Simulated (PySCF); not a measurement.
B(NCO)2(OH) (C2HBN2O3), SMILES O=C=NB(O)N=C=O. Atoms are numbered in the order given.

```xyz
9

B     -0.7732     0.0014     0.0000
N     -0.4253     1.3974     0.0000
C      0.4344     2.2470     0.0000
O      1.1959     3.1337     0.0000
N      0.2529    -0.9949     0.0000
C      0.6168    -2.1451     0.0000
O      1.0565    -3.2288     0.0000
O     -2.0726    -0.3814     0.0000
H     -2.6726     0.3760     0.0000
```
Charge 0, spin multiplicity 1.

Geometry optimised at r2SCAN-D4/def2-SVP. Other conformers were not sampled.

Computed with PBE/def2-TZVP in PySCF.

ESP charges are fitted to the potential on shells at 1.4 to 2.0 van der Waals radii. Atomic charges (e):

| atom | ESP fit | IAO | Löwdin | meta-Löwdin |
|---|---|---|---|---|
| B1 | 0.83 | 0.47 | -0.90 | 0.37 |
| N2 | ? | -0.38 | 0.28 | -0.30 |
| C3 | 0.68 | 0.51 | -0.30 | 0.47 |
| O4 | -0.35 | -0.31 | 0.23 | -0.30 |
| N5 | ? | -0.36 | 0.30 | -0.29 |
| C6 | 0.65 | 0.51 | -0.30 | 0.47 |
| O7 | -0.35 | -0.32 | 0.22 | -0.31 |
| O8 | ? | -0.51 | 0.24 | -0.47 |
| H9 | ? | 0.38 | 0.22 | 0.36 |

Question: Some entries are withheld; supply them. (An estimate is asked for; the answer gives what the named calculation found.)

Answer: 
- N2, ESP fit: -0.67
- N5, ESP fit: -0.58
- O8, ESP fit: -0.65
- H9, ESP fit: 0.44

Computed Mayer and Wiberg (Löwdin basis) orders of the bonds:
```
bond   Mayer  Wiberg
-----  -----  ------
B1–N2   1.15    1.43
N2–C3   2.02    2.32
C3–O4   2.16    2.85
B1–N5   1.18    1.44
N5–C6   2.03    2.32
C6–O7   2.16    2.85
B1–O8   1.44    2.01
O8–H9   0.87    0.93
```
